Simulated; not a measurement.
Program: an electronic-structure code.

The input (input.yaml):

```yaml
crystal:
  periodic: [false, false, false]
  atoms:
    - { symbol: Al, position_ang: [0.056956, -0.295795, -0.07457] }
    - { symbol: H, position_ang: [0.462412, 0.868341, 0.822645] }
    - { symbol: O, position_ang: [1.407698, -1.037848, -0.672364] }
    - { symbol: Si, position_ang: [2.878207, -1.281518, -1.250093] }
    - { symbol: H, position_ang: [3.462959, -2.692117, -1.055171] }
    - { symbol: H, position_ang: [2.886275, -1.014696, -2.741154] }
    - { symbol: H, position_ang: [3.930983, -0.350764, -0.575887] }
    - { symbol: O, position_ang: [-1.617865, -0.676832, -0.405185] }
    - { symbol: Si, position_ang: [-3.231692, -1.148223, -0.590771] }
    - { symbol: H, position_ang: [-3.508425, -2.642066, -0.708724] }
    - { symbol: H, position_ang: [-4.043002, -0.601808, 0.55452] }
    - { symbol: H, position_ang: [-3.831562, -0.422578, -1.761954] }
basis:
  gaussian: { orbitals: "6-31G" }
hamiltonian:
  xc: pbe0
md:
  timestep: 50.0
  n_steps: 25
  ensemble: nvt_nose_hoover
  temperature: 1500.0
  initial_velocities: maxwell_boltzmann
  seed: 280408
  masses: [{ species: H, mass: 2.014 }]
```

Launched with:

```bash
$ dft run input.yaml --threads 1 --pin off --max-ram 2048MiB --backend cpu --events-out ev --progress --plain --runs-dir out
```

Task: Is this a sound run?

Result: The time step is many times too long. The program accepted the input, but its numbers aren't properties of this system. The calculation hadn't finished when its time ran out.

```
md step     0: t =     0.00 fs  T =  1500.0 K  F+E_penalty+E_count = -26544.41507014 eV  E_kin = 1.938900 eV  conserved = -26542.47617015 eV  (25 SCF iters)
md step     1: t =    50.00 fs  T = 16672.0 K  F+E_penalty+E_count = -26482.96919710 eV  E_kin = 21.550249 eV  conserved = -22170.93174087 eV  (282 SCF iters)
Error: SIGTERM received: run cancelled behind 150 evaluations of the mean field
```

The PBE0/6-31G dynamics run behind this (12 atoms in its input) was stopped at its time limit after 90 s of wall time on one thread of Arm Neoverse V1, with a peak memory of 0.2 GiB. The host was shared with other jobs. The program was a development build.
